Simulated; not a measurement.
Results of a calculation; reference values are marked as such.
Exchange energies: the exact (Fock) value of the Kohn-Sham orbitals and density-functional approximations, as 100 (|E| - |E exact|)/|E exact|, negative where the magnitude is too small. Species: At6+ [Xe] 4f14 5d10 6s1; Rf2+ [Rn] 5f14 7s2. Level of theory: non-relativistic Kohn-Sham, exchange-only PBE, spin-polarised, spherical densities, point nucleus (a radial shooting solver on a logarithmic mesh with Libxc functionals). Every spin shell is full or empty, so the densities are truly spherical. Functionals are evaluated on that one density, not self-consistently.

functional           At6+      Rf2+
exact (hartree)  -378.348  -527.392
LDA                 -3.76     -3.35
B88                 +0.02     +0.08
PBE                 -0.38     -0.30
PBEsol              -1.80     -1.59
revPBE              -0.30     -0.23
PW86                -0.45     -0.44
WC                  -0.65     -0.53
B86b                -0.05     0.00
EV93                -0.55     -0.54
TPSS                -0.48     -0.47
revTPSS             -0.93     -0.86
SCAN                +0.02     0.00
Tao-Mo              -0.87     -0.80
MVS                 +0.06     +0.04

Of two timed runs behind this, the shorter took 0.39 s of wall time and the longer 0.49 s, on one thread (processor not recorded).
